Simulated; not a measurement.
Relaxation of W2(Me)6 (C₆H₁₈W₂) with RKS r2SCAN-D4/def2-SVP.

```sh
$ dft run in.yaml --threads 4 --pin off --events-out ev --progress --plain --max-ram 6963MiB
```

```yaml
crystal:
  periodic: [false, false, false]
  atoms:
    - {symbol: W, position_ang: [1.005070, -0.619950, -0.406670]}
    - {symbol: C, position_ang: [1.869970, -1.554410, 1.350320]}
    - {symbol: C, position_ang: [0.264420, -2.060070, -1.851320]}
    - {symbol: C, position_ang: [2.297320, 0.881070, -1.292940]}
    - {symbol: W, position_ang: [-1.004850, 0.619360, 0.407880]}
    - {symbol: C, position_ang: [-2.708120, -0.319410, -0.554770]}
    - {symbol: C, position_ang: [-0.712310, 2.677580, -0.214760]}
    - {symbol: C, position_ang: [-1.010990, 0.375530, 2.564020]}
    - {symbol: H, position_ang: [2.757860, -2.116980, 1.026160]}
    - {symbol: H, position_ang: [1.170730, -2.254560, 1.826120]}
    - {symbol: H, position_ang: [2.182270, -0.815940, 2.100020]}
    - {symbol: H, position_ang: [-0.234300, -1.569240, -2.697340]}
    - {symbol: H, position_ang: [-0.439750, -2.772100, -1.401700]}
    - {symbol: H, position_ang: [1.128540, -2.621550, -2.235770]}
    - {symbol: H, position_ang: [1.831710, 1.356210, -2.166020]}
    - {symbol: H, position_ang: [3.218750, 0.377960, -1.620700]}
    - {symbol: H, position_ang: [2.567710, 1.666770, -0.575930]}
    - {symbol: H, position_ang: [-3.615410, 0.188200, -0.195620]}
    - {symbol: H, position_ang: [-2.785630, -1.385430, -0.304410]}
    - {symbol: H, position_ang: [-2.666270, -0.223800, -1.647590]}
    - {symbol: H, position_ang: [0.165490, 3.128860, 0.266670]}
    - {symbol: H, position_ang: [-1.604730, 3.247680, 0.084070]}
    - {symbol: H, position_ang: [-0.592870, 2.765900, -1.302520]}
    - {symbol: H, position_ang: [-1.129720, -0.676350, 2.855080]}
    - {symbol: H, position_ang: [-0.091730, 0.759330, 3.025020]}
    - {symbol: H, position_ang: [-1.863150, 0.945320, 2.962690]}
basis:
  gaussian: {orbitals: def2-SVP}
hamiltonian: {xc: r2scan, dispersion: d4}
scf: {lower_state_search: "off"}
output: {orbitals: {seedname: orbitals}}
relax: {f_tol: 0.03, max_steps: 70}
```

Run time 2.2 min (4 threads of Arm Neoverse V2 on a shared host).

Positions (Å) and forces (eV/Å) at steps 1, 2, 3, 4, 5, 7, 8, 10, 11, 13, 14 of 20:

```xyz
26
step=1 energy=-10159.2384 eV
W     1.005   -0.620   -0.407   -1.987    1.214    0.803
C     1.870   -1.554    1.350   -0.483    0.517   -0.958
C     0.264   -2.060   -1.851    0.393    0.798    0.797
C     2.297    0.881   -1.293   -0.710   -0.820    0.515
W    -1.005    0.619    0.408    1.978   -1.215   -0.814
C    -2.708   -0.319   -0.555    0.946    0.498    0.532
C    -0.712    2.678   -0.215   -0.165   -1.132    0.323
C    -1.011    0.376    2.564    0.026    0.143   -1.185
H     2.758   -2.117    1.026    0.231   -0.142   -0.102
H     1.171   -2.255    1.826   -0.204   -0.101    0.143
H     2.182   -0.816    2.100   -0.007    0.189    0.200
H    -0.234   -1.569   -2.697   -0.182    0.128   -0.153
H    -0.440   -2.772   -1.402   -0.226   -0.108    0.109
H     1.129   -2.622   -2.236    0.239   -0.139   -0.090
H     1.832    1.356   -2.166   -0.166    0.157   -0.163
H     3.219    0.378   -1.621    0.234   -0.152   -0.092
H     2.568    1.667   -0.576   -0.005    0.226    0.161
H    -3.615    0.188   -0.196   -0.228    0.149    0.100
H    -2.786   -1.385   -0.304    0.041   -0.269    0.006
H    -2.666   -0.224   -1.648    0.071   -0.035   -0.262
H     0.165    3.129    0.267    0.250    0.058    0.062
H    -1.605    3.248    0.084   -0.225    0.131    0.093
H    -0.593    2.766   -1.303    0.105   -0.002   -0.245
H    -1.130   -0.676    2.855    0.050   -0.265    0.046
H    -0.092    0.759    3.025    0.258    0.024    0.088
H    -1.863    0.945    2.963   -0.235    0.147    0.087
26
step=2 energy=-10158.9755 eV rejected
W     0.851   -0.526   -0.344    6.781   -4.167   -2.747
C     1.788   -1.487    1.299   -0.173    0.092    0.209
C     0.247   -1.973   -1.773   -0.280    0.042    0.011
C     2.198    0.849   -1.236   -0.147    0.232    0.049
W    -0.851    0.525    0.344   -6.769    4.174    2.755
C    -2.592   -0.311   -0.535    0.123   -0.205   -0.154
C    -0.678    2.565   -0.209    0.244   -0.011   -0.146
C    -0.963    0.357    2.457    0.233   -0.148    0.040
H     2.682   -2.050    0.961   -0.092    0.092   -0.153
H     1.110   -2.203    1.795   -0.072   -0.011    0.118
H     2.116   -0.766    2.068   -0.039    0.041    0.128
H    -0.254   -1.507   -2.640   -0.127    0.013   -0.052
H    -0.460   -2.705   -1.346   -0.137   -0.029   -0.007
H     1.125   -2.533   -2.153    0.053    0.137    0.134
H     1.752    1.338   -2.120   -0.059    0.125   -0.038
H     3.120    0.331   -1.569   -0.129   -0.127    0.082
H     2.497    1.651   -0.539   -0.021    0.134    0.014
H    -3.499    0.210   -0.169    0.165    0.076    0.079
H    -2.702   -1.384   -0.296    0.011   -0.121   -0.065
H    -2.576   -0.225   -1.635    0.022   -0.082   -0.113
H     0.197    3.042    0.266    0.130    0.039   -0.034
H    -1.579    3.132    0.102   -0.009   -0.194    0.052
H    -0.562    2.691   -1.300    0.098    0.042   -0.085
H    -1.086   -0.693    2.775    0.077   -0.105    0.054
H    -0.054    0.741    2.953    0.106   -0.051    0.068
H    -1.828    0.930    2.847    0.012    0.012   -0.198
26
step=3 energy=-10159.7317 eV
W     0.930   -0.574   -0.376    0.708   -0.438   -0.281
C     1.816   -1.511    1.325   -0.204    0.175   -0.178
C     0.246   -2.007   -1.805   -0.008    0.239    0.217
C     2.234    0.869   -1.259   -0.251   -0.124    0.163
W    -0.930    0.573    0.377   -0.708    0.439    0.282
C    -2.635   -0.320   -0.547    0.308    0.048    0.086
C    -0.685    2.610   -0.215    0.052   -0.314    0.023
C    -0.976    0.360    2.502    0.108   -0.018   -0.305
H     2.709   -2.074    0.986   -0.009    0.022   -0.076
H     1.138   -2.228    1.823   -0.085    0.023    0.030
H     2.146   -0.792    2.096   -0.058    0.068    0.038
H    -0.256   -1.542   -2.673   -0.072    0.058    0.007
H    -0.461   -2.741   -1.379   -0.080    0.026    0.048
H     1.125   -2.566   -2.184    0.053    0.040    0.046
H     1.791    1.359   -2.144   -0.091    0.044   -0.001
H     3.156    0.349   -1.588   -0.026   -0.074    0.020
H     2.532    1.672   -0.561   -0.057    0.053    0.043
H    -3.542    0.201   -0.180    0.041    0.052    0.045
H    -2.745   -1.394   -0.310    0.065   -0.062   -0.016
H    -2.622   -0.234   -1.649    0.077   -0.028   -0.056
H     0.190    3.090    0.260    0.090   -0.041   -0.002
H    -1.587    3.174    0.095   -0.031   -0.064    0.036
H    -0.567    2.736   -1.307    0.063   -0.040   -0.046
H    -1.100   -0.690    2.823    0.058   -0.074   -0.032
H    -0.066    0.743    2.999    0.083   -0.028   -0.019
H    -1.840    0.935    2.890   -0.026    0.022   -0.074
26
step=4 energy=-10159.8448 eV
W     0.930   -0.574   -0.375    0.055   -0.029   -0.027
C     1.760   -1.475    1.348   -0.038    0.035   -0.049
C     0.190   -1.971   -1.779    0.015    0.050    0.048
C     2.176    0.902   -1.235   -0.048   -0.044    0.028
W    -0.930    0.574    0.376   -0.052    0.032    0.029
C    -2.576   -0.355   -0.571    0.063    0.019    0.029
C    -0.628    2.574   -0.237   -0.002   -0.068    0.014
C    -0.919    0.326    2.475    0.007    0.007   -0.070
H     2.656   -2.037    1.014    0.009   -0.015    0.054
H     1.067   -2.183    1.841   -0.019    0.027   -0.005
H     2.072   -0.741    2.115   -0.035    0.011   -0.011
H    -0.317   -1.493   -2.638   -0.013    0.017    0.027
H    -0.527   -2.690   -1.340   -0.011    0.034    0.013
H     1.066   -2.536   -2.159   -0.036   -0.032   -0.033
H     1.709    1.393   -2.110   -0.027   -0.001    0.028
H     3.097    0.384   -1.576    0.019    0.050   -0.021
H     2.465    1.704   -0.530   -0.033   -0.004    0.005
H    -3.487    0.167   -0.211   -0.031   -0.034   -0.035
H    -2.672   -1.431   -0.330    0.033    0.004   -0.008
H    -2.539   -0.272   -1.674    0.036   -0.011    0.010
H     0.261    3.032    0.236    0.011   -0.035   -0.012
H    -1.526    3.145    0.080    0.025    0.047   -0.021
H    -0.508    2.689   -1.331    0.020   -0.024    0.009
H    -1.028   -0.733    2.778    0.027    0.000   -0.029
H    -0.002    0.708    2.962    0.011   -0.018   -0.027
H    -1.788    0.893    2.869    0.014   -0.018    0.054
26
step=5 energy=-10159.8839 eV
W     0.929   -0.572   -0.376   -0.042    0.024    0.043
C     1.706   -1.442    1.378    0.122   -0.064    0.053
C     0.133   -1.942   -1.762    0.024   -0.124   -0.070
C     2.127    0.939   -1.221    0.104    0.025   -0.102
W    -0.928    0.573    0.377    0.042   -0.024   -0.041
C    -2.525   -0.394   -0.596   -0.143    0.023   -0.044
C    -0.572    2.549   -0.259   -0.039    0.139    0.029
C    -0.867    0.292    2.463   -0.083   -0.008    0.122
H     2.624   -2.022    1.128   -0.124    0.072    0.056
H     0.975   -2.123    1.856    0.037    0.010   -0.014
H     1.966   -0.676    2.136    0.000   -0.055   -0.037
H    -0.388   -1.427   -2.594    0.024   -0.027    0.013
H    -0.613   -2.614   -1.293    0.048    0.024   -0.041
H     0.955   -2.562   -2.186   -0.126    0.078    0.046
H     1.604    1.437   -2.062    0.050   -0.026    0.044
H     3.072    0.493   -1.604   -0.122    0.078    0.049
H     2.378    1.734   -0.492    0.012   -0.021   -0.027
H    -3.486    0.085   -0.299    0.126   -0.084   -0.053
H    -2.575   -1.473   -0.349   -0.017    0.034   -0.005
H    -2.423   -0.329   -1.699   -0.026   -0.005    0.069
H     0.352    2.952    0.202   -0.063   -0.007   -0.028
H    -1.429    3.194    0.039    0.124   -0.071   -0.050
H    -0.434    2.622   -1.355   -0.014    0.014    0.031
H    -0.929   -0.785    2.721   -0.004    0.073    0.002
H     0.073    0.669    2.911   -0.035   -0.003    0.004
H    -1.726    0.821    2.935    0.127   -0.077   -0.049
26
step=7 energy=-10159.8893 eV
W     0.929   -0.572   -0.374    0.001   -0.005    0.011
C     1.711   -1.443    1.383    0.002   -0.004   -0.007
C     0.130   -1.947   -1.761    0.000    0.004   -0.002
C     2.128    0.941   -1.226   -0.001    0.000    0.002
W    -0.928    0.574    0.375   -0.005    0.004   -0.010
C    -2.529   -0.394   -0.603    0.000   -0.001    0.006
C    -0.571    2.556   -0.257   -0.003   -0.002    0.001
C    -0.869    0.289    2.465    0.006    0.000    0.000
H     2.633   -2.008    1.137    0.000    0.006    0.004
H     0.982   -2.146    1.830   -0.003   -0.001   -0.003
H     1.951   -0.700    2.166   -0.003   -0.001   -0.006
H    -0.361   -1.416   -2.600    0.001    0.001   -0.003
H    -0.636   -2.611   -1.319    0.003    0.002   -0.002
H     0.946   -2.574   -2.175   -0.003   -0.003    0.005
H     1.613    1.471   -2.049    0.002    0.000    0.002
H     3.062    0.495   -1.623   -0.003    0.000   -0.005
H     2.399    1.711   -0.478    0.002    0.001    0.001
H    -3.484    0.093   -0.320    0.003    0.001   -0.007
H    -2.584   -1.462   -0.315   -0.001   -0.001    0.003
H    -2.433   -0.371   -1.704    0.001    0.000    0.004
H     0.360    2.968    0.176   -0.002   -0.002   -0.002
H    -1.419    3.201    0.051    0.004    0.001    0.004
H    -0.463    2.622   -1.356    0.000   -0.001   -0.003
H    -0.899   -0.781    2.743    0.000    0.004    0.003
H     0.062    0.701    2.899   -0.001    0.003    0.004
H    -1.732    0.803    2.935   -0.002   -0.005   -0.001
26
step=8 energy=-10159.8497 eV rejected
W     0.927   -0.569   -0.379    0.055   -0.064    0.090
C     1.712   -1.428    1.389   -0.235   -0.060    0.363
C     0.123   -1.958   -1.754   -0.398    0.061   -0.152
C     2.120    0.945   -1.245   -0.093    0.396    0.101
W    -0.928    0.573    0.375   -0.072    0.035   -0.078
C    -2.525   -0.393   -0.618    0.041   -0.468   -0.202
C    -0.556    2.562   -0.242    0.211    0.030   -0.207
C    -0.875    0.277    2.466    0.426   -0.171    0.204
H     2.687   -1.912    1.166   -0.076    0.045    0.059
H     0.983   -2.236    1.683    0.338    0.352   -0.129
H     1.824   -0.762    2.283   -0.043   -0.315   -0.424
H    -0.221   -1.348   -2.633    0.144   -0.258    0.320
H    -0.765   -2.547   -1.412    0.373    0.221   -0.153
H     0.917   -2.652   -2.101   -0.080    0.033    0.020
H     1.608    1.618   -1.977    0.216   -0.249    0.268
H     3.014    0.494   -1.723   -0.045    0.043    0.000
H     2.466    1.599   -0.400   -0.108   -0.238   -0.331
H    -3.474    0.154   -0.423    0.078   -0.076   -0.053
H    -2.604   -1.413   -0.142    0.010    0.506   -0.239
H    -2.412   -0.565   -1.721   -0.079    0.094    0.568
H     0.432    2.984    0.054   -0.296   -0.113   -0.089
H    -1.363    3.225    0.132    0.043    0.003   -0.003
H    -0.585    2.575   -1.361    0.004    0.009    0.322
H    -0.736   -0.779    2.812   -0.078    0.475   -0.122
H     0.018    0.853    2.835   -0.403   -0.240   -0.124
H    -1.786    0.705    2.935    0.066   -0.051   -0.011
26
step=10 energy=-10159.8920 eV
W     0.929   -0.571   -0.375    0.017   -0.016    0.019
C     1.710   -1.439    1.384   -0.022    0.001    0.010
C     0.129   -1.949   -1.760   -0.032    0.016   -0.002
C     2.126    0.942   -1.230   -0.020    0.026    0.014
W    -0.928    0.573    0.375   -0.020    0.018   -0.019
C    -2.528   -0.395   -0.605    0.016   -0.029   -0.006
C    -0.567    2.556   -0.253    0.017   -0.011   -0.011
C    -0.871    0.287    2.465    0.042   -0.018    0.002
H     2.654   -1.972    1.149    0.006    0.002    0.002
H     0.984   -2.180    1.778    0.017    0.016   -0.013
H     1.901   -0.721    2.203   -0.007   -0.019   -0.021
H    -0.306   -1.394   -2.616    0.014   -0.013    0.016
H    -0.681   -2.583   -1.354    0.019    0.013   -0.013
H     0.937   -2.603   -2.145    0.002   -0.005    0.002
H     1.609    1.525   -2.016    0.016   -0.010    0.018
H     3.041    0.493   -1.665    0.002   -0.003   -0.007
H     2.431    1.667   -0.450   -0.003   -0.019   -0.018
H    -3.481    0.115   -0.358   -0.003    0.005   -0.004
H    -2.594   -1.444   -0.253   -0.001    0.029   -0.006
H    -2.422   -0.439   -1.706   -0.004    0.000    0.030
H     0.389    2.967    0.124   -0.019   -0.005   -0.011
H    -1.394    3.211    0.087   -0.001    0.005    0.005
H    -0.516    2.606   -1.359   -0.004   -0.002    0.019
H    -0.837   -0.777    2.767   -0.001    0.028   -0.001
H     0.041    0.761    2.881   -0.027   -0.008   -0.007
H    -1.755    0.764    2.933   -0.006   -0.002    0.000
26
step=11 energy=-10159.8637 eV rejected
W     0.928   -0.571   -0.377    0.011   -0.017    0.046
C     1.709   -1.435    1.385   -0.138   -0.060    0.315
C     0.127   -1.952   -1.758   -0.316   -0.015   -0.159
C     2.123    0.943   -1.236   -0.019    0.369    0.023
W    -0.929    0.573    0.374   -0.013    0.003   -0.037
C    -2.527   -0.395   -0.609   -0.027   -0.348   -0.184
C    -0.562    2.558   -0.248    0.196    0.113   -0.182
C    -0.873    0.284    2.464    0.299   -0.141    0.245
H     2.697   -1.897    1.168   -0.114    0.047    0.060
H     0.994   -2.256    1.663    0.270    0.283   -0.100
H     1.798   -0.775    2.282   -0.019   -0.260   -0.339
H    -0.184   -1.345   -2.650    0.115   -0.220    0.287
H    -0.776   -2.524   -1.434    0.334    0.188   -0.133
H     0.918   -2.664   -2.082   -0.114    0.073    0.024
H     1.608    1.643   -1.939    0.218   -0.257    0.255
H     2.999    0.486   -1.748   -0.099    0.081    0.052
H     2.502    1.569   -0.384   -0.114   -0.221   -0.310
H    -3.471    0.167   -0.433    0.105   -0.098   -0.044
H    -2.622   -1.403   -0.119    0.016    0.398   -0.190
H    -2.407   -0.586   -1.705   -0.073    0.082    0.453
H     0.442    2.972    0.008   -0.324   -0.112   -0.083
H    -1.349    3.229    0.160    0.093   -0.044   -0.050
H    -0.636    2.572   -1.366    0.010    0.008    0.327
H    -0.701   -0.764    2.818   -0.084    0.437   -0.118
H    -0.005    0.893    2.838   -0.348   -0.225   -0.122
H    -1.804    0.682    2.926    0.134   -0.063   -0.035
26
step=13 energy=-10159.8948 eV
W     0.929   -0.573   -0.374   -0.012    0.008   -0.021
C     1.711   -1.449    1.380   -0.008    0.010    0.024
C     0.135   -1.945   -1.765   -0.014   -0.014   -0.007
C     2.132    0.938   -1.225    0.007    0.021   -0.009
W    -0.929    0.574    0.373    0.011   -0.014    0.021
C    -2.533   -0.395   -0.598   -0.002   -0.018   -0.026
C    -0.575    2.557   -0.256    0.021    0.016   -0.009
C    -0.871    0.294    2.464    0.001   -0.007    0.028
H     2.669   -1.956    1.145   -0.012    0.004    0.004
H     0.993   -2.214    1.737    0.016    0.014   -0.008
H     1.874   -0.750    2.221   -0.011   -0.020   -0.015
H    -0.251   -1.377   -2.636    0.009   -0.011    0.023
H    -0.704   -2.562   -1.393    0.016    0.023   -0.014
H     0.942   -2.618   -2.123   -0.015    0.010    0.003
H     1.621    1.562   -1.982    0.012   -0.010    0.028
H     3.029    0.479   -1.689   -0.014    0.010    0.008
H     2.471    1.627   -0.424   -0.011   -0.019   -0.018
H    -3.479    0.140   -0.376    0.014   -0.011   -0.004
H    -2.617   -1.426   -0.195    0.005    0.031   -0.011
H    -2.425   -0.492   -1.694   -0.004   -0.006    0.036
H     0.397    2.971    0.073   -0.023   -0.010   -0.018
H    -1.386    3.215    0.118    0.013   -0.009   -0.008
H    -0.578    2.599   -1.364   -0.001   -0.004    0.027
H    -0.787   -0.760    2.789    0.007    0.037   -0.009
H     0.013    0.824    2.872   -0.025   -0.018   -0.019
H    -1.780    0.737    2.921    0.021   -0.010   -0.006
26
step=14 energy=-10159.8898 eV rejected
W     0.928   -0.573   -0.374   -0.029    0.033   -0.014
C     1.703   -1.454    1.378   -0.031   -0.027    0.165
C     0.133   -1.938   -1.772   -0.142   -0.052   -0.100
C     2.133    0.941   -1.215    0.034    0.188   -0.026
W    -0.929    0.573    0.373    0.038   -0.033    0.019
C    -2.531   -0.402   -0.593   -0.055   -0.165   -0.115
C    -0.575    2.554   -0.262    0.121    0.122   -0.110
C    -0.865    0.298    2.463    0.107   -0.058    0.176
H     2.690   -1.916    1.159   -0.074    0.026    0.030
H     0.995   -2.268    1.661    0.115    0.121   -0.045
H     1.801   -0.795    2.266   -0.013   -0.119   -0.146
H    -0.166   -1.337   -2.663    0.057   -0.109    0.158
H    -0.765   -2.511   -1.459    0.171    0.105   -0.068
H     0.927   -2.650   -2.088   -0.081    0.054    0.013
H     1.628    1.643   -1.913    0.111   -0.139    0.141
H     3.001    0.477   -1.733   -0.072    0.064    0.046
H     2.524    1.557   -0.370   -0.071   -0.123   -0.159
H    -3.471    0.166   -0.421    0.074   -0.068   -0.024
H    -2.634   -1.399   -0.099    0.015    0.202   -0.096
H    -2.417   -0.597   -1.682   -0.034    0.039    0.235
H     0.428    2.971   -0.028   -0.209   -0.076   -0.053
H    -1.355    3.225    0.161    0.077   -0.049   -0.050
H    -0.674    2.567   -1.374    0.011    0.000    0.209
H    -0.687   -0.738    2.827   -0.043    0.242   -0.075
H    -0.018    0.920    2.843   -0.188   -0.133   -0.086
H    -1.805    0.685    2.915    0.111   -0.045   -0.025
```

In the def2 sets W takes a core potential; there is no spin–orbit coupling. The restricted singlet is unstable towards broken spin symmetry in Hartree–Fock (as tested in another run); at r2SCAN-D4/def2-SVP this wasn't settled. The relaxation made no stability test and no search for a lower SCF solution.
